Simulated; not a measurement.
An input meant for the cluster Cr2O²⁺ (charge 2, singlet).

```yaml
crystal:
  periodic: [false, false, false]
  atoms:
    - {symbol: Cr, position_ang: [-1.771689, 2.533202, -1.519504]}
    - {symbol: Cr, position_ang: [-0.212706, -0.077478, 0.422428]}
    - {symbol: O, position_ang: [-1.047005, 1.318076, -0.614324]}
basis:
  gaussian: {orbitals: def2-SVPD, final_grid: {core_spheres: 1, valence_spheres: 1, degree: 1}}
total_charge: 2
magnetization: {spin_polarized: true, initial_magnetization: 0}
hamiltonian: {xc: {name: PBE}}
correlation: {electrons: outside_noble_gas}
scf: {omitted_lower_state_checks: [starts]}
```

```sh
$ dft run in.yaml --threads 4 --pin off --events-out ev --progress --plain --max-ram 3916MiB
```

Shortened log:

```
Error: invalid value for `correlation`: name a method or an active space
```

Cost: the run behind this (3 atoms in its input) lasted 0.05 s of wall time on 4 threads of Arm Neoverse V2. The host was shared, so the time is rough. The program was a development build.
